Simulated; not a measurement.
Results of a calculation; reference values are marked as such.
The iodine ion I4+, configuration [Kr] 4d10 5s2 5p1. Level of theory: Dirac Kohn-Sham, PBE, spin-unpolarised, spherical densities, point nucleus; open shells fill j = l - 1/2 first (a radial shooting solver on a logarithmic mesh with Libxc functionals).

Radial electron density D(r) = 4 pi r^2 rho(r):

| r (bohr) | D(r) (e/bohr) |
|---|---|
| 0.001257 | 2.925 |
| 0.001452 | 3.737 |
| 0.001663 | 4.695 |
| 0.001921 | 5.957 |
| 0.0022 | 7.431 |
| 0.002541 | 9.347 |
| 0.002911 | 11.55 |
| 0.003362 | 14.36 |
| 0.003852 | 17.52 |
| 0.004449 | 21.44 |
| 0.005097 | 25.73 |
| 0.005886 | 30.86 |
| 0.006744 | 36.22 |
| 0.007788 | 42.32 |
| 0.008923 | 48.27 |
| 0.01031 | 54.48 |
| 0.01181 | 59.90 |
| 0.01363 | 64.72 |
| 0.01562 | 67.99 |
| 0.01804 | 69.73 |
| 0.02083 | 69.57 |
| 0.02387 | 67.85 |
| 0.02757 | 64.98 |
| 0.03158 | 62.27 |
| 0.03648 | 60.68 |
| 0.04179 | 61.53 |
| 0.04826 | 65.58 |
| 0.05529 | 72.03 |
| 0.06386 | 80.03 |
| 0.07316 | 86.30 |
| 0.08449 | 88.91 |
| 0.0968 | 86.19 |
| 0.1118 | 78.64 |
| 0.1281 | 70.12 |
| 0.1479 | 63.97 |
| 0.1695 | 63.63 |
| 0.1957 | 68.42 |
| 0.2242 | 73.58 |
| 0.259 | 73.79 |
| 0.2967 | 65.96 |
| 0.3426 | 51.07 |
| 0.3957 | 35.68 |
| 0.4533 | 26.45 |
| 0.5236 | 24.19 |
| 0.5998 | 26.37 |
| 0.6927 | 28.21 |
| 0.7936 | 26.54 |
| 0.9166 | 21.35 |
| 1.05 | 15.32 |
| 1.213 | 9.912 |
| 1.389 | 6.470 |
| 1.605 | 4.278 |
| 1.838 | 2.954 |
| 2.123 | 1.889 |
| 2.432 | 1.095 |
| 2.809 | 0.5132 |
| 3.218 | 0.2045 |
| 3.717 | 0.05994 |
| 4.258 | 0.01427 |
| 4.918 | 0.002246 |
| 5.634 | 0.0002772 |

D(r) has 4 maxima, at r = 0.0191, 0.0845, 0.243, 0.698 bohr, and minima at 0.0374, 0.159, 0.511 bohr, inside which lie 2.03, 11.16, 28.99 electrons.

Cost: the calculation behind this took 0.12 s on one thread (processor not recorded).
